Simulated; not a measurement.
Values are calculated unless marked as measured or tabulated.
Isoelectronic series with 36 electrons, all held in the configuration [Kr], which need not be the ground one along the series. Level of theory: Dirac Kohn-Sham, PBEsol, spin-unpolarised, spherical densities, finite nucleus; Fermi nuclear charge, rms radius of each element as measured or else 0.836 A^(1/3) + 0.57 fm (a radial shooting solver on a logarithmic mesh with Libxc functionals). Total energies (hartree) and mean radii <r> (bohr) (* marks an orbital that is empty in some or all of the ions):

ion	E (hartree)	5s1/2*	4d5/2*	4d3/2*	4p3/2	4p1/2	4s1/2	3d5/2
Dy30+	-11702.4869	0.8365	0.4991	0.4935	0.4997	0.4801	0.4804	0.2102
Lu35+	-13878.6734	0.7412	0.4438	0.4380	0.4478	0.4276	0.4298	0.1907
Os40+	-16276.1058	0.6643	0.3997	0.3937	0.4056	0.3844	0.3879	0.1745
Tl45+	-18907.9770	0.6008	0.3636	0.3574	0.3705	0.3483	0.3526	0.1609
Rn50+	-21790.0288	0.5471	0.3336	0.3271	0.3408	0.3174	0.3222	0.1492
Pa55+	-24942.8020	0.5011	0.3080	0.3013	0.3153	0.2906	0.2958	0.1390
Cm60+	-28389.9322	0.4610	0.2861	0.2791	0.2932	0.2670	0.2724	0.1302
Md65+	-32162.8095	0.4255	0.2671	0.2598	0.2738	0.2459	0.2516	0.1223
Sg70+	-36300.7309	0.3939	0.2503	0.2428	0.2566	0.2269	0.2327	0.1154
Rg75+	-40854.6256	0.3653	0.2355	0.2277	0.2413	0.2094	0.2154	0.1091
Lv80+	-45892.9379	0.3391	0.2224	0.2142	0.2275	0.1933	0.1995	0.1035

Run times: 11 timed runs behind this needed 0.09 s of wall time each, on one thread (processor not recorded).
